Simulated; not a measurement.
`C[S][GaH][Cl]` and `C[Se][GaH][Cl]` differ in one element.

PBE0-D4/def2-TZVP geometries, multiplicity 1. Each molecule was computed in one conformer, which needn't be the lowest.

Scalar relativity is left out up to krypton.

| property | `C[S][GaH][Cl]` |
| --- | --- |
| HOMO–LUMO gap (PBE0/def2-TZVPP) / eV | 6.11 |
| LUMO energy (PBE/def2-TZVPP) / eV | -2.04 |
| HOMO–LUMO gap (PBE/def2-TZVPP) / eV | 4.20 |
| HOMO–LUMO gap (B3LYP/def2-TZVPP) / eV | 5.64 |
| HOMO–LUMO gap (ωB97M-V/def2-TZVPP) / eV | 9.98 |
| size of the dipole moment (ωB97M-V/def2-TZVPP) / D | 0.82 |

**Question.** What does the change do to each property? (An estimate is asked.)

**Answer.** The calculation gave: 
```json
{"property": "HOMO–LUMO gap (PBE0/def2-TZVPP) / eV", "`C[Se][GaH][Cl]`": "5.73", "shift": "-0.38"}
{"property": "LUMO energy (PBE/def2-TZVPP) / eV", "`C[Se][GaH][Cl]`": "-2.11", "shift": "-0.07"}
{"property": "HOMO–LUMO gap (PBE/def2-TZVPP) / eV", "`C[Se][GaH][Cl]`": "3.91", "shift": "-0.29"}
{"property": "HOMO–LUMO gap (B3LYP/def2-TZVPP) / eV", "`C[Se][GaH][Cl]`": "5.28", "shift": "-0.36"}
{"property": "HOMO–LUMO gap (ωB97M-V/def2-TZVPP) / eV", "`C[Se][GaH][Cl]`": "9.54", "shift": "-0.44"}
{"property": "size of the dipole moment (ωB97M-V/def2-TZVPP) / D", "`C[Se][GaH][Cl]`": "0.89", "shift": "0.07"}
```

With PBE0 the HOMO rises by 0.30 eV and the LUMO falls by 0.08 eV, so the gap narrows by about 0.38 eV. PBE moves the HOMO by 0.23 eV and ωB97M-V by 0.34 eV. Dipoles are sizes alone; their direction can turn.

B3LYP here is the variant with VWN-RPA as its local correlation; programs differ in this.

Spin–orbit coupling is left out; it splits and shifts lone-pair levels of the heavy atoms by tenths of an eV.

Positive LUMOs are unbound, so they and the gaps depend on the basis.

Wall times of runs on species here (8 atoms): PBE0-D4/def2-TZVPP single point (2 runs), 3.2 to 6 s each on 2 to 4 threads; B97M-V/def2-TZVPP single point (2 runs), 9.5 to 13 s each on 2 to 4 threads; PBE0-D4/def2-TZVP relaxation (2 runs), 24 to 28 s each on 2 to 4 threads, plus one NVIDIA H100 GPU for one of the runs; PBE0-D4/def2-TZVP vibrational analysis (2 runs), 2.1 min each on 2 to 4 threads, plus one NVIDIA H100 GPU for one of the runs. The processor was AMD EPYC 7R13 (where recorded). Some hosts and some GPUs were shared, and the program was a development build.
